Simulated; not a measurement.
Reactions of C2H4F2, SMILES `CC(F)F`.

Isolated molecules relaxed with PBE0-D4/def2-TZVP; ΔE leaves out vibrations. CCSD(T)/CBS is the MP2 limit (def2-TZVPP, def2-QZVPP) plus CCSD(T) − MP2 in def2-TZVPP, frozen cores. This one scheme is used for every species. DFT in def2-TZVPP. Elements past krypton have def2 core potentials. For I, W outer-core shells are correlated without core-valence functions, which leaves a few kJ/mol of doubt a bond. Each species was taken in one conformer, which may not be the lowest.

| reaction | CCSD(T)/CBS(def2) (eV) |
| --- | --- |
| `CC(F)F` + `[NH2][W](=[O])([OH])=[S]` → `C[O][W]([NH2])(=[O])=[S]` + `FCF` | 0.75 |
| `CC(F)F` + HI → `FC(F)I` + CH₄ | ? |
| `CC(F)F` + CH₃OH → `COC(C)F` + H–F | -0.22 |
| `CC(F)F` + HCl → `FC(F)Cl` + CH₄ | 0.39 |
| `CC(F)F` + `CN[Si](O)(F)Cl` → `CN[Si](F)(Cl)OC` + `FCF` | 0.88 |
| `CC(F)F` + `OCF` → `CC(F)OCF` + H–F | ? |

Q: Fill in the missing values. (Estimate.)

A: the program gave: `CC(F)F` + HI → `FC(F)I` + CH₄: +0.39 eV; `CC(F)F` + `OCF` → `CC(F)OCF` + H–F: -0.13 eV.

Largest T1 diagnostic: 0.022, for `[NH2][W](=[O])([OH])=[S]`.

Wall times of runs on species here: PBE0-D4/def2-TZVP vibrational analysis (14 runs), 1.2 s to 2.6 min each. They ran on 2 to 4 threads of AMD EPYC 7R13 or Arm Neoverse V2 (where recorded), plus one NVIDIA H100 GPU for one of the runs. Some shared hosts and GPUs; development build.
